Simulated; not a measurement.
`F[SiH2]O[SiH3]` → silanol + `F[SiH]` at 600 K and 1 bar (silylene formation by 1,1-elimination).

Computed with an electronic-structure code on PBE0-D4/def2-TZVP structures; ΔE is electronic, products minus reactants. CCSD(T)/CBS is the MP2 limit (def2-TZVPP, def2-QZVPP) plus CCSD(T) − MP2 in def2-TZVPP, frozen cores. This one scheme is used for every species. Each species was taken in one conformer, which may not be the lowest.

```tsv
species	CCSD(T)/CBS energy (Eh)	H − E (kJ/mol)	S (J/(mol·K))
`F[SiH2]O[SiH3]`	-756.28164	188.3	432.9
`O[SiH3]`	-366.69042	135.7	307.9
`F[SiH]`	-389.46371	45.2	268.7
```

H − E and S are ideal-gas, rigid-rotor, harmonic terms from PBE0-D4/def2-TZVP, for one conformer and one mirror image of each species. 1 Eh = 2625.50 kJ/mol, R = 8.31446 J/(mol·K).

Q: By hand: ΔE, ΔH, ΔS and ΔG.

A: ΔE = (-366.69042) + (-389.46371) − (-756.28164) = 0.12751 Eh = 334.8 kJ/mol. Δ(H − E) = 135.7 + 45.2 − 188.3 = -7.4, so ΔH = 327.4 kJ/mol. ΔS = 307.9 + 268.7 − 432.9 = 143.7 J/(mol·K). ΔG = 327.4 − 600 × (143.7)/1000 = 241.2 kJ/mol.

Q: By hand: the equilibrium constant, and the temperature at which ΔG would vanish if ΔH and ΔS stayed fixed.

A: log₁₀ K = −ΔG/(RT ln 10) = -21.0. ΔG = 0 at ΔH/ΔS = 2278 K.

The number of gas molecules changes by +1, which sets the sign of ΔS. A doubt of 5 kJ/mol in ΔE shifts log₁₀ K by 0.4 here. Other conformers and mirror images would add mixing entropy, several J/(mol·K) or more a flexible species. Modes under 60 cm⁻¹, often nearly free rotors, make the harmonic entropy too high. These are equilibria of isolated gas molecules and say nothing of rates. Largest T1 diagnostic: 0.015 (customary marks: 0.02 for closed shells, 0.045 for open ones).

Wall-clock times of runs on species here (3 to 9 atoms): PBE0-D4/def2-TZVPP single point (3 runs), 0.4 to 3.8 s each; CCSD(T)/def2-QZVPP single point, 4.4 s; CCSD(T)/def2-TZVPP single point (3 runs), 0.75 to 67 s each; PBE0-D4/def2-TZVP relaxation (3 runs), 3 to 56 s each; MP2/def2-QZVPP single point (2 runs), 4.3 to 23 s each; PBE0-D4/def2-TZVP vibrational analysis (3 runs), 3.7 s to 2.1 min each. They ran on 2 threads (processor not recorded). The program was a development build.
